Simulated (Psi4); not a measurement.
C$_{4}$H$_{16}$As$_{2}$Ga$_{2}$, singlet, at the geometry of the source list. Base run: TPSS/6-31G (Psi4).

Geometry (Å):
```xyz
24

Ga     1.2010     0.8386     0.1217
Ga    -1.3224    -0.9473    -0.3657
As    -0.4293     2.6732    -0.0050
H      0.7392     3.5628    -0.3880
H     -0.1298     2.9789     1.4463
C      2.1092     0.1989     1.8587
H      1.7043    -0.7559     2.2122
H      2.0028     0.9249     2.6732
H      3.1800     0.0488     1.6825
C      1.9671     0.0322    -1.6156
H      2.1744    -1.0425    -1.5208
H      2.9106     0.5142    -1.9002
H      1.2727     0.1628    -2.4560
As     0.0734    -2.9545    -0.6323
H     -1.0050    -3.7143     0.1135
H      0.7213    -2.6249     0.6941
C     -1.9404    -0.2473     1.4778
H     -2.5662    -0.9640     2.0216
H     -2.5251     0.6730     1.3532
H     -1.0838    -0.0105     2.1240
C     -2.1468     0.0210    -1.9843
H     -2.6074    -0.6849    -2.6865
H     -1.3846     0.5771    -2.5448
H     -2.9152     0.7398    -1.6796
```
All else is at Psi4's defaults (density fitting, Cartesian functions).

Each row names what was changed in the base input (with any setting that the change needs).

```csv
change,E (Eh),dipole (D),core-seconds (rough),outcome
base,-8481.99043,0.90,90,converged
functional = r2scan,-8481.89330,1.05,100,converged
functional = hf (with energy('scf')),-8472.09560,0.93,10,converged
functional = wb97x-v,-,-,-,cut at the time limit
functional = revpbe,-8481.38401,0.95,40,converged
functional = wb97m-v,-,-,-,cut at the time limit
functional = b3lyp,-8481.84753,0.86,50,converged
functional = m06,-8481.25699,0.69,80,converged
functional = m06-l,-8481.82859,0.63,90,converged
```

Absolute energies of different levels of theory aren't comparable as measures of quality.
